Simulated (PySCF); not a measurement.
Al(H)(Me)2(OH2) (C2H9AlO), SMILES O.[CH3][AlH][CH3] (of its parts, which are bonded in the computed structure), neutral, multiplicity 1. The structure is a stationary point at ωB97X-D3(BJ)/def2-SVP. The structure was generated by enumeration; whether it is a known compound was not checked.

The numbers are results of ωB97X-D3(BJ)/def2-SVP run with PySCF, not measurements.

Harmonic wavenumbers (cm⁻¹): 85, 97, 110, 145, 155, 181, 370, 409, 452, 517, 567, 594, 654, 687, 739, 756, 789, 1230, 1232, 1438, 1441, 1446, 1449, 1611, 1848, 3033, 3042, 3121, 3126, 3130, 3139, 3827, 3919. Rotational constants (GHz): 5.060, 4.325, 2.791; symmetry number 1.

Question: Work out the zero-point energy and the ideal-gas rigid-rotor harmonic-oscillator thermochemistry at 298.15 K and 1 atm.

Answer: ZPE = ½ Σ hcν = ½ × 45337 cm⁻¹ = 271.18 kJ/mol. H − E(el) = 297.20 kJ/mol. Entropy in J/(mol K): translation 162.77, rotation 109.07, vibration 101.14, total 372.98. G − E(el) = 186.00 kJ/mol. Cp = 133.50 J/(mol K). Modes under 150 cm⁻¹ make the vibrational entropy uncertain.
